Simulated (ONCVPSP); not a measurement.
# Cutoff test, Hf, ONCV

| Quantity | Value |
| --- | --- |
| Element | hafnium |
| Generator | ONCVPSP 4.0.1 |
| Type | optimised norm-conserving Vanderbilt (ONCV) |
| Functional | PBE |
| Relativity | scalar-relativistic |
| Frozen core | [Kr] 4d10 4f14 |
| Valence charge | 12 |
| Reference configuration | 5s2 5p6 5d2 6s2 |
| Partial waves | 5s+6s: rc 1.75 bohr, ncon 4, nbas 7, qcut 8.6 1/bohr, 2 projectors; 5p: rc 1.65 bohr, ncon 3, nbas 6, qcut 6.7 1/bohr, 2 projectors, debl 1 Ha; 5d: rc 2.00 bohr, ncon 4, nbas 7, qcut 5.6 1/bohr, 3 projectors, debl 2 Ha |
| Local potential | polynomial inside 1.50 bohr (lpopt 5, dvloc0 -1 Ha) |
| Core correction | Teter function, parameters optimised by the program |

In the p channel the program set the typed energies aside and used -1.307, 0.250 Ha.

Problem. For each optimised wave give the share of its norm inside rc, the residual kinetic energy above qcut (Ha) and the cutoffs (Ha) for errors of 10, 1, 0.1 and 0.01 mHa per electron.

Solution.

```tsv
wave	norm inside rc	residual KE	10 mHa	1 mHa	0.1 mHa	0.01 mHa
5s	0.936	1.3e-07	17.3	22.4	26.7	30.2
6s	0.051	2.8e-08	13.2	19.8	24.9	29.1
5p	0.776	3.4e-05	7.4	15.6	20.2	44.0
p projector 2	0.083	2.6e-05	6.6	14.0	19.9	29.6
5d	0.414	3.3e-05	8.7	11.8	14.4	22.5
d projector 2	0.116	1.0e-04	10.2	13.2	15.9	23.2
d projector 3	0.120	7.1e-04	11.7	15.2	17.9	26.5
```

The occupied waves need 22 Ha and 27 Ha for 1 and 0.1 mHa. 1 of 4 tests not solved or not reliable.

Run time: the ONCVPSP run behind this took 6 s of wall time on one thread (processor not recorded).
